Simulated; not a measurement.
Program: an electronic-structure code.

The input (input.yaml):

```yaml
crystal:
  periodic: [false, false, false]
  atoms:
    - { symbol: Zn, position_ang: [0.017738, -0.063891, 0.046237] }
    - { symbol: Cl, position_ang: [-0.010268, 0.036984, 2.142992] }
    - { symbol: O, position_ang: [0.008152, -0.029364, -1.720517] }
    - { symbol: H, position_ang: [0.239077, -0.861129, -2.145812] }
basis:
  gaussian: { orbitals: def2-SVP }
hamiltonian:
  xc: pbe0
md:
  timestep: 0.25
  n_steps: 25
  ensemble: nve
  temperature: 3000.0
  initial_velocities: maxwell_boltzmann
  seed: 865868
  dt: 0.5
```

Run as:

```bash
$ dft run input.yaml --threads 1 --pin off --max-ram 2048MiB --backend cpu --events-out ev --progress --plain --runs-dir out
```

Problem. What does the program answer?

Solution. The program refused the input.

```
Error: YAML parse error: error: line 19 column 3: unknown field `dt`, expected one of timestep, n_steps, ensemble, temperature, temperature_schedule, friction, pressure, stress_2d, fix_cell, beads, quantum_up_to, nose_hoover, initial_velocities, initial_site_velocities, seed, constraints, density_extrapolation, masses
  --> <input>:19:3
   |
17 |   initial_velocities: maxwell_boltzmann
18 |   seed: 865868
19 |   dt: 0.5
   |   ^ unknown field `dt`, expected one of timestep, n_steps, ensemble, temperature, temperature_schedule, friction, pressure, stress_2d, fix_cell, beads, quantum_up_to, nose_hoover, initial_velocities, initial_site_velocities, seed, constraints, density_extrapolation, masses
```

Time and hardware: the PBE0/def2-SVP dynamics run behind this (4 atoms in its input) lasted 0.02 s of wall time on one thread of Arm Neoverse V2. The host was shared with other jobs. The program was a development build.
